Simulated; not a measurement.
These are PBE-D3(BJ)/def2-SVP in values and carry that method's errors. No frequencies were computed at this level.

Input:
```yaml
crystal:
  periodic: [false, false, false]
  atoms:
    - { symbol: N, position_ang: [-1.626359, 0.596728, 0.596874] }
    - { symbol: Ga, position_ang: [-0.676782, -0.676778, 1.659951] }
    - { symbol: Ga, position_ang: [-0.676855, 1.659779, -0.676751] }
    - { symbol: N, position_ang: [0.596712, -1.626367, 0.59687] }
    - { symbol: N, position_ang: [0.596749, 0.596746, -1.626363] }
    - { symbol: Ga, position_ang: [1.65977, -0.676872, -0.676755] }
    - { symbol: Ga, position_ang: [-2.84499, -0.559332, -0.559463] }
    - { symbol: N, position_ang: [-1.644861, -1.644841, -1.64496] }
    - { symbol: Ga, position_ang: [-0.559363, -2.844983, -0.559467] }
    - { symbol: Ga, position_ang: [-0.55928, -0.559269, -2.844956] }
    - { symbol: N, position_ang: [0.578698, 0.578687, 2.795459] }
    - { symbol: N, position_ang: [0.578441, 2.795297, 0.578488] }
    - { symbol: Ga, position_ang: [1.757511, 1.75749, 1.757377] }
    - { symbol: N, position_ang: [2.795304, 0.57841, 0.578484] }
    - { symbol: H, position_ang: [-2.279031, 1.158051, 1.158161] }
    - { symbol: H, position_ang: [-1.47602, -1.476009, 2.690894] }
    - { symbol: H, position_ang: [-1.47619, 2.690623, -1.476047] }
    - { symbol: H, position_ang: [1.158029, -2.279045, 1.158155] }
    - { symbol: H, position_ang: [1.158183, 1.158175, -2.278834] }
    - { symbol: H, position_ang: [2.690605, -1.476215, -1.476055] }
    - { symbol: H, position_ang: [-3.606065, 0.467657, -1.452343] }
    - { symbol: H, position_ang: [-3.605925, -1.452411, 0.467511] }
    - { symbol: H, position_ang: [-2.239506, -2.239479, -2.239714] }
    - { symbol: H, position_ang: [0.467617, -3.606067, -1.45235] }
    - { symbol: H, position_ang: [-1.452448, -3.605911, 0.467507] }
    - { symbol: H, position_ang: [0.467607, -1.452228, -3.606084] }
    - { symbol: H, position_ang: [-1.45223, 0.467628, -3.606081] }
    - { symbol: H, position_ang: [-0.027138, 1.121165, 3.420073] }
    - { symbol: H, position_ang: [1.121171, -0.027155, 3.420071] }
    - { symbol: H, position_ang: [-0.027413, 3.419814, 1.121061] }
    - { symbol: H, position_ang: [1.12082, 3.420058, -0.027276] }
    - { symbol: H, position_ang: [2.643153, 2.643121, 2.642585] }
    - { symbol: H, position_ang: [3.419816, -0.02745, 1.121055] }
    - { symbol: H, position_ang: [3.42007, 1.120784, -0.02728] }
basis:
  gaussian: { orbitals: def2-svp }
hamiltonian:
  xc: pbe
  dispersion: d3bj
relax:
  max_steps: 150
  f_tol: 0.02
scf:
  lower_state_search: "off"
```

Output:

```
Functional definition: PBE
these checks for a lower state are left out or cut short: stability, starts, cluster_reference, orbital_swaps, neighbouring_geometries, increment
4849 factors; their error is unknown
mean field evaluation 1: about -377234.8501 eV, gradient 1.7e2 eV
mean field evaluation 2: about -377051.3923 eV, gradient 3.2e2 eV
mean field evaluation 4: about -377287.0713 eV, gradient 3.0e1 eV
mean field evaluation 8: about -377288.6581 eV, gradient 8.8e-1 eV
mean field evaluation 16: about -377288.4219 eV, gradient 5.2e-3 eV
mean field -377288.42187829 eV, -13865.0937687496 hartree, gradient 8.5e-7 eV, S^2 0.000000; 0 other end points of the search recorded, 0 dependent functions left out
reference -377288.42195641 eV, -13865.0937716206 hartree; 143, 143 occupied and 279, 279 virtual orbitals, 4849 factors
relax step   1: F+E_penalty+E_count = -377289.95971871 eV  Δ(F+E_penalty+E_count) = +0.000e0 eV  max|allowed force component| = 9.729e-1 eV/Å  Δτ_max = 0.0000 Å  (25 SCF iters, accepted)
these checks for a lower state are left out or cut short: stability, starts, cluster_reference, orbital_swaps, neighbouring_geometries, increment
4849 factors; their error is unknown
mean field evaluation 32: about -377288.9514 eV, gradient 2.4e-3 eV
mean field -377288.95140404 eV, -13865.1132284623 hartree, gradient 1.5e-6 eV, S^2 0.000000; 0 other end points of the search recorded, 0 dependent functions left out
reference -377288.95148268 eV, -13865.1132313523 hartree; 143, 143 occupied and 279, 279 virtual orbitals, 4849 factors
relax step   2: F+E_penalty+E_count = -377290.44942288 eV  Δ(F+E_penalty+E_count) = -4.897e-1 eV  max|allowed force component| = 1.867e-1 eV/Å  Δτ_max = 0.1555 Å  (21 SCF iters, accepted)
these checks for a lower state are left out or cut short: stability, starts, cluster_reference, orbital_swaps, neighbouring_geometries, increment
4849 factors; their error is unknown
mean field -377289.00331556 eV, -13865.1151361752 hartree, gradient 2.8e-6 eV, S^2 0.000000; 0 other end points of the search recorded, 0 dependent functions left out
reference -377289.00339433 eV, -13865.1151390700 hartree; 143, 143 occupied and 279, 279 virtual orbitals, 4849 factors
relax step   3: F+E_penalty+E_count = -377290.49230891 eV  Δ(F+E_penalty+E_count) = -4.289e-2 eV  max|allowed force component| = 1.036e-1 eV/Å  Δτ_max = 0.0601 Å  (21 SCF iters, accepted)
these checks for a lower state are left out or cut short: stability, starts, cluster_reference, orbital_swaps, neighbouring_geometries, increment
4849 factors; their error is unknown
mean field -377289.00521689 eV, -13865.1152060478 hartree, gradient 2.9e-6 eV, S^2 0.000000; 0 other end points of the search recorded, 0 dependent functions left out
reference -377289.00529569 eV, -13865.1152089436 hartree; 143, 143 occupied and 279, 279 virtual orbitals, 4849 factors
relax step   4: F+E_penalty+E_count = -377290.49360190 eV  Δ(F+E_penalty+E_count) = -1.293e-3 eV  max|allowed force component| = 3.933e-2 eV/Å  Δτ_max = 0.0069 Å  (22 SCF iters, accepted)
these checks for a lower state are left out or cut short: stability, starts, cluster_reference, orbital_swaps, neighbouring_geometries, increment
4849 factors; their error is unknown
mean field -377289.00566552 eV, -13865.1152225348 hartree, gradient 2.9e-6 eV, S^2 0.000000; 0 other end points of the search recorded, 0 dependent functions left out
reference -377289.00574434 eV, -13865.1152254314 hartree; 143, 143 occupied and 279, 279 virtual orbitals, 4849 factors
relax step   5: F+E_penalty+E_count = -377290.49386835 eV  Δ(F+E_penalty+E_count) = -2.664e-4 eV  max|allowed force component| = 7.192e-3 eV/Å  Δτ_max = 0.0058 Å  (22 SCF iters, accepted)
Total energy: -377290.49394717 eV, -13865.1699158766 hartree
Atom 0 at    -1.637327     0.545509     0.545609 Å, force     0.003722     0.002943     0.002836 eV/Å
Atom 1 at    -0.656630    -0.656627     1.716188 Å, force    -0.001529    -0.001529     0.000063 eV/Å
Atom 2 at    -0.656625     1.716059    -0.656561 Å, force    -0.001599     0.000032    -0.001523 eV/Å
Atom 3 at     0.545493    -1.637335     0.545605 Å, force     0.002943     0.003722     0.002836 eV/Å
Atom 4 at     0.545510     0.545508    -1.637369 Å, force     0.002918     0.002918     0.003719 eV/Å
Atom 5 at     1.716050    -0.656643    -0.656565 Å, force     0.000032    -0.001599    -0.001523 eV/Å
Atom 6 at    -2.962157    -0.591347    -0.591559 Å, force    -0.001479    -0.007089    -0.007192 eV/Å
Atom 7 at    -1.656250    -1.656230    -1.655966 Å, force     0.004192     0.004192     0.004105 eV/Å
Atom 8 at    -0.591379    -2.962149    -0.591563 Å, force    -0.007089    -0.001479    -0.007192 eV/Å
Atom 9 at    -0.591660    -0.591648    -2.962016 Å, force    -0.007081    -0.007081    -0.001592 eV/Å
Atom 10 at     0.612578     0.612567     2.799413 Å, force    -0.001612    -0.001612    -0.003595 eV/Å
Atom 11 at     0.612583     2.799383     0.612542 Å, force    -0.001773    -0.003584    -0.001596 eV/Å
Atom 12 at     1.829112     1.829090     1.829048 Å, force     0.001088     0.001088     0.000960 eV/Å
Atom 13 at     2.799391     0.612552     0.612538 Å, force    -0.003584    -0.001773    -0.001596 eV/Å
Atom 14 at    -2.292659     1.108987     1.109039 Å, force     0.000528     0.000469     0.000444 eV/Å
Atom 15 at    -1.427730    -1.427720     2.851131 Å, force     0.000172     0.000172     0.001119 eV/Å
Atom 16 at    -1.427561     2.851174    -1.427579 Å, force     0.000185     0.001008     0.000183 eV/Å
Atom 17 at     1.108965    -2.292673     1.109033 Å, force     0.000469     0.000528     0.000444 eV/Å
Atom 18 at     1.108917     1.108909    -2.292787 Å, force     0.000423     0.000423     0.000487 eV/Å
Atom 19 at     2.851157    -1.427588    -1.427587 Å, force     0.001008     0.000185     0.000183 eV/Å
Atom 20 at    -3.721060     0.466526    -1.502482 Å, force    -0.000097     0.002423     0.000635 eV/Å
Atom 21 at    -3.722275    -1.501706     0.465940 Å, force    -0.000135     0.000735     0.002386 eV/Å
Atom 22 at    -2.253565    -2.253538    -2.253289 Å, force    -0.001182    -0.001182    -0.001069 eV/Å
Atom 23 at     0.466485    -3.721061    -1.502489 Å, force     0.002423    -0.000097     0.000635 eV/Å
Atom 24 at    -1.501744    -3.722260     0.465935 Å, force     0.000735    -0.000135     0.002386 eV/Å
Atom 25 at     0.465804    -1.502505    -3.721612 Å, force     0.002255     0.000773     0.000031 eV/Å
Atom 26 at    -1.502507     0.465826    -3.721609 Å, force     0.000773     0.002255     0.000031 eV/Å
Atom 27 at     0.008490     1.152512     3.438085 Å, force    -0.001059     0.003131    -0.000067 eV/Å
Atom 28 at     1.152518     0.008473     3.438083 Å, force     0.003131    -0.001059    -0.000067 eV/Å
Atom 29 at     0.008401     3.437982     1.152463 Å, force    -0.001060     0.000008     0.003162 eV/Å
Atom 30 at     1.152375     3.438098     0.008365 Å, force     0.003160    -0.000193    -0.001056 eV/Å
Atom 31 at     2.741005     2.740972     2.740997 Å, force    -0.000691    -0.000691    -0.000684 eV/Å
Atom 32 at     3.437984     0.008363     1.152457 Å, force     0.000008    -0.001060     0.003162 eV/Å
Atom 33 at     3.438110     1.152339     0.008361 Å, force    -0.000193     0.003160    -0.001056 eV/Å
Dipole moment:     1.479764     1.479746     1.479964 e Å
Checks for a lower state left out: stability, starts, cluster_reference, orbital_swaps, neighbouring_geometries, increment
```

Cost: roughly 5 core-minutes.
